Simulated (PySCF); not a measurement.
Intended: C$_{2}$H$_{5}$ClGaN, singlet, at a GFN2-xTB geometry (such geometries of metal compounds can be far from the true shape), PBE/6-31G (PySCF).

Here is a job for PySCF.
```python
from pyscf import gto, scf, dft

mol = gto.M(
    atom='''
Ga    0.041653    0.081098    0.108162
Cl   -1.965757    0.203291    0.667795
C     0.665406   -0.925058   -1.521555
C     1.944471   -1.003435   -1.855370
H    -0.093280   -1.413514   -2.130740
H     2.283696   -1.544399   -2.729542
H     2.715379   -0.527088   -1.265667
N     1.207814    0.941278    1.218888
H     0.897910    1.465481    2.028133
H     2.208950    1.031544    1.121622
''',
    basis='6-31g',
    charge=0,
    spin=0,
    verbose=3,
)

mf = dft.RKS(mol)
mf.xc = 'pbe,lyp'
mf.kernel()
```

The log (banner, timings and long lists left out):

```
converged SCF energy = -2518.07421760255
```

**Question.** Why isn't this the intended calculation, and what should change?

**Answer.** The correlation part of another functional was typed. The run ends without an error, but with the wrong result: -2518.07422 Eh against -2518.01583 Eh for the correct input (-36.64 kcal/mol). Signs: functional in use pbe,lyp in place of pbe. Mend: 'pbe'.
```diff
 mf = dft.RKS(mol)
-mf.xc = 'pbe,lyp'
+mf.xc = 'pbe'
 mf.kernel()
```
